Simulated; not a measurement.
Results of a calculation; reference values are marked as such.
The mean radii <r> (bohr) of the occupied orbitals of an atom or ion are listed with their occupations. Code: a radial shooting solver on a logarithmic mesh with Libxc functionals. Model: scalar-relativistic Kohn-Sham, PBEsol, spin-polarised, spherical densities, finite nucleus; Fermi nuclear charge, rms radius of each element as measured or else 0.836 A^(1/3) + 0.57 fm.

| orbital | occ. | <r> |
|---|---|---|
| 1s down | 1 | 0.01087 |
| 1s up | 1 | 0.01087 |
| 2s up | 1 | 0.04560 |
| 2s down | 1 | 0.04560 |
| 2p up | 3 | 0.04466 |
| 2p down | 3 | 0.04466 |
| 3s up | 1 | 0.1184 |
| 3s down | 1 | 0.1184 |
| 3p up | 3 | 0.1263 |
| 3p down | 3 | 0.1263 |
| 3d up | 5 | 0.1159 |
| 3d down | 5 | 0.1159 |
| 4s up | 1 | 0.2531 |
| 4s down | 1 | 0.2531 |
| 4p up | 3 | 0.2797 |
| 4p down | 3 | 0.2797 |
| 4d up | 5 | 0.2887 |
| 4d down | 5 | 0.2887 |
| 4f up | 7 | 0.2762 |
| 4f down | 7 | 0.2762 |
| 5s up | 1 | 0.5058 |
| 5s down | 1 | 0.5058 |
| 5p up | 3 | 0.5793 |
| 5p down | 3 | 0.5793 |
| 5d up | 5 | 0.6617 |
| 5d down | 5 | 0.6615 |
| 6s up | 1 | 1.083 |
| 6s down | 1 | 1.078 |
| 6p up | 3 | 1.377 |
| 6p down | 3 | 1.364 |
| 5f up | 7 | 0.8661 |
| 5f down | 7 | 0.8596 |
| 7s up | 1 | 2.937 |
| 7s down | 1 | 3.095 |
| 6d up | 4 | 2.319 |

Name the element and its charge. Open shells, if any, are filled with parallel spins first.

Answer. Z = 106, seaborgium, charge 0: Sg in [Rn] 5f14 6d4 7s2. The 1s radius gives Z: for a bare nucleus <r> = (2 gamma + 1)/(2Z) with gamma = sqrt(1 - (Z/c)^2), 0.0107 bohr for Z = 106, and screening makes it slightly larger (0.01087 here). The occupations add up to 106, and the charge is Z minus that.

The calculation behind this took 0.4 s of wall time on one thread (processor not recorded).
